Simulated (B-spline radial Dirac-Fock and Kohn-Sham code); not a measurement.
## Magnetic form factor of the 3d shell of Pa⁶⁸⁺

System: protactinium as Pa⁶⁸⁺, [Ar] 3d5.

Model: Dirac-Fock densities. Program: an atomic code on a B-spline grid. ⟨j_K⟩ is the integral of the 3d radial density with the spherical Bessel function j_K(4πsr), s = sin θ/λ.

| s (Å⁻¹) | ⟨j0⟩ | ⟨j2⟩ | ⟨j4⟩ |
| --- | --- | --- | --- |
| 0 | 1.0000 | 0.0000 | 0.0000 |
| 0.05 | 0.9996 | 0.0001 | 0.0000 |
| 0.1 | 0.9985 | 0.0006 | 0.0000 |
| 0.15 | 0.9967 | 0.0013 | 0.0000 |
| 0.2 | 0.9941 | 0.0023 | 0.0000 |
| 0.25 | 0.9908 | 0.0037 | 0.0000 |
| 0.3 | 0.9868 | 0.0053 | 0.0000 |
| 0.35 | 0.9821 | 0.0071 | 0.0000 |
| 0.4 | 0.9767 | 0.0093 | 0.0000 |
| 0.45 | 0.9706 | 0.0117 | 0.0001 |
| 0.5 | 0.9638 | 0.0143 | 0.0001 |
| 0.6 | 0.9484 | 0.0204 | 0.0002 |
| 0.7 | 0.9304 | 0.0274 | 0.0003 |
| 0.8 | 0.9100 | 0.0353 | 0.0005 |
| 0.9 | 0.8875 | 0.0438 | 0.0008 |
| 1 | 0.8630 | 0.0531 | 0.0013 |
| 1.1 | 0.8368 | 0.0628 | 0.0018 |
| 1.2 | 0.8089 | 0.0730 | 0.0025 |
| 1.4 | 0.7492 | 0.0942 | 0.0044 |
| 1.6 | 0.6856 | 0.1158 | 0.0070 |

Radial moments of the shell: ⟨r²⟩ = 0.01999, ⟨r⁴⟩ = 0.0006688, ⟨r⁶⟩ = 3.371e-05 in powers of bohr.

Values without a named source are computed, but for edge energies of neutral atoms, which are taken from tables.
